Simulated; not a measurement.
A set of 12 reactions (hydrogenolysis), with CCSD(T)/CBS values in kJ/mol:

```
                                                 reaction      ΔE
               `FC[SiH](F)CCl` + H₂ → `C[SiH](F)CF` + HCl   -97.4
      `[CH3][GeH2][SiH2]Cl` + H₂ → `Cl[SiH2][GeH3]` + CH₄   -36.4
   `N[CH]([SiH3])[SbH2]` + H₂ → `[SiH3][CH2][SbH2]` + NH₃  -124.0
         `O[Si](O)(F)[SeH]` + H₂ → `O[SiH](F)[SeH]` + H₂O    89.4
`O[SiH](O)/C=C\[SiH2]F` + H₂ → `C=C[SiH](O)O` + `F[SiH3]`   -13.1
             `C[O][SnH2][SH]` + H₂ → `[SH][SnH3]` + CH₃OH     4.6
                         `C[Si]SC` + H₂ → `CS[SiH]` + CH₄   -28.7
       `[CH3][GeH]([OH])[F]` + H₂ → `[OH][GeH2][F]` + CH₄   -17.7
 `[CH3][Ga]([NH2])[CH2]F` + H₂ → `[CH3][GaH][NH2]` + `CF`   -45.4
       `C[Si](F)(F)[SiH3]` + H₂ → `F[SiH](F)[SiH3]` + CH₄   -10.5
         `N=[C](O)[AlH][F]` + H₂ → `N=[C](O)[AlH2]` + H–F   158.5
       `N[CH]([AlH2])[SiH3]` + H₂ → `NC[SiH3]` + `[AlH3]`   -18.3
```

Gas-phase electronic energies from the program, PBE0-D4/def2-TZVP geometries. CBS: MP2 limit from def2 TZ/QZ plus the TZ coupled-cluster correction, frozen cores. This one scheme is used for every species. Functionals use def2-TZVPP. B3LYP here is the variant with VWN-RPA as its local correlation; programs differ in this. def2 core potentials past Kr. For Ga, Ge, Sb, Se, Sn outer-core shells are correlated without core-valence functions, which leaves a few kJ/mol of doubt a bond. Scalar relativity is left out up to krypton. Each species was taken in one conformer, which may not be the lowest.

Problem. Give the mean, mean absolute and largest difference (level minus CCSD(T)/CBS, kJ/mol) for: r2SCAN-D4, ωB97M-V, B2PLYP, PBE, PBE0, B3LYP, HF/def2-TZVPP, MP2/def2-TZVPP, SCS-MP2/def2-TZVPP, CCSD/def2-TZVPP, CCSD(T)/def2-TZVPP, HF/def2-QZVPP, MP2/def2-QZVPP, MP2/CBS(def2). (An estimate is asked.)

Solution. Computed: 
| level | mean | mean absolute | largest |
| --- | --- | --- | --- |
| r2SCAN-D4 | 2.1 | 3.7 | 8.6 |
| ωB97M-V | -0.9 | 2.7 | -9.5 |
| B2PLYP | -5.3 | 6.2 | -8.6 |
| PBE | -3.6 | 4.6 | -11.2 |
| PBE0 | -7.5 | 7.5 | -19.4 |
| B3LYP | -10.1 | 10.6 | -15.2 |
| HF/def2-TZVPP | -23.5 | 23.5 | -36.7 |
| MP2/def2-TZVPP | 2.7 | 2.7 | 5.5 |
| SCS-MP2/def2-TZVPP | -2.3 | 3.2 | -5.8 |
| CCSD/def2-TZVPP | -7.0 | 7.0 | -14.0 |
| CCSD(T)/def2-TZVPP | -2.4 | 2.5 | -7.9 |
| HF/def2-QZVPP | -23.4 | 23.4 | -36.6 |
| MP2/def2-QZVPP | 4.1 | 4.1 | 6.3 |
| MP2/CBS(def2) | 5.1 | 5.1 | 8.1 |

The largest T1 diagnostic in the set is 0.016, for `CS[SiH]` (customary mark 0.02).

CCSD(T)/CBS is a level of theory with its own doubt, and the functionals carry their triple-zeta basis error, so these figures describe this set and don't rank the functionals.

Wall-clock times of runs on species here (2 to 14 atoms): PBE0-D4/def2-TZVPP single point (34 runs), 0.05 to 4.6 s each on 2 to 4 threads, plus one NVIDIA H100 GPU for one of the runs; B97M-V/def2-TZVPP single point (26 runs), 0.15 to 14 s each on 2 to 4 threads; CCSD(T)/def2-QZVPP single point (12 runs), 0.15 to 87 s each on 2 threads, plus one NVIDIA H100 GPU for 2 of the runs; MP2/def2-QZVPP single point (22 runs), 4.1 to 33 s each on 2 to 4 threads, plus one NVIDIA H100 GPU for 2 of the runs; PBE0-D4/def2-TZVP relaxation (34 runs), 0.15 to 92 s each on 2 to 4 threads, plus one NVIDIA H100 GPU for 3 of the runs; PBE0-D4/def2-TZVP vibrational analysis (26 runs), 0.15 s to 3.2 min each on 2 to 4 threads. They ran on various AMD EPYC, Arm Neoverse and Intel Xeon processors (where recorded). Some hosts and some GPUs were shared with other jobs. The program was a development build.
